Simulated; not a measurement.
Program: an electronic-structure code.

Input:

```yaml
crystal:
  periodic: [false, false, false]
  atoms:
    - { symbol: B, position_ang: [0.25734, 1.322779, 0.928921] }
    - { symbol: "N", position_ang: [-0.111536, 0.022543, 0.572498] }
    - { symbol: Al, position_ang: [-0.496118, -1.719488, 0.601224] }
    - { symbol: C, position_ang: [-0.345468, -0.4677, -0.857107] }
    - { symbol: O, position_ang: [0.792938, -0.494291, -1.660319] }
    - { symbol: H, position_ang: [0.432875, 1.610452, 2.09173] }
    - { symbol: H, position_ang: [0.392762, 2.169433, 0.065673] }
    - { symbol: H, position_ang: [-0.651628, -2.981846, 1.520237] }
    - { symbol: H, position_ang: [-1.185452, 0.072366, -1.328315] }
    - { symbol: H, position_ang: [0.997288, 0.414752, -1.931642] }
magnetization:
  spin_polarized: true
  initial_magnetization: 1
basis:
  gaussian: { orbitals: def2-SVP }
hamiltonian:
  xc: b3lyp
  dispersion: d4
neb:
  order_check: false
  images: 9
  f_tol: 0.05
  max_iterations: 8
  initial_path: idpp
  max_displacement: 0.5
  optimiser: fire
  final_atoms:
    - { symbol: B, position_ang: [0.21125439, 1.35048094, 1.04787321] }
    - { symbol: "N", position_ang: [-0.09753177, 0.05953982, 0.59019231] }
    - { symbol: Al, position_ang: [-0.49114616, -1.68850704, 0.54884677] }
    - { symbol: C, position_ang: [-0.26238886, -0.33069122, -0.83779611] }
    - { symbol: O, position_ang: [0.95504362, -0.22070937, -1.52868971] }
    - { symbol: H, position_ang: [0.33072681, 1.54149217, 2.23784106] }
    - { symbol: H, position_ang: [0.32930694, 2.26379892, 0.26084889] }
    - { symbol: H, position_ang: [-0.59151474, -2.93149606, 1.50844974] }
    - { symbol: H, position_ang: [-1.07652247, 0.21199417, -1.35023923] }
    - { symbol: H, position_ang: [0.77577324, -0.30690233, -2.47442694] }
```

Run as:

```bash
$ dft run input.yaml --threads 2 --pin off --max-ram 3072MiB --backend cpu --events-out ev --progress --plain --runs-dir out
```

Problem. Does this input run?

Solution. The program refused the input.

```
Error: a molecule whose nuclei and cores have a total charge of 44 cannot have a net charge of 0 together with 1 unpaired electrons
```

Time and hardware: the B3LYP-D4/def2-SVP path search behind this (10 atoms in its input) lasted 0.03 s of wall time on 2 threads of Intel Xeon 6975P-C (Granite Rapids), with a peak memory of 0.051 GiB. The host was shared with other jobs. The program was a development build.
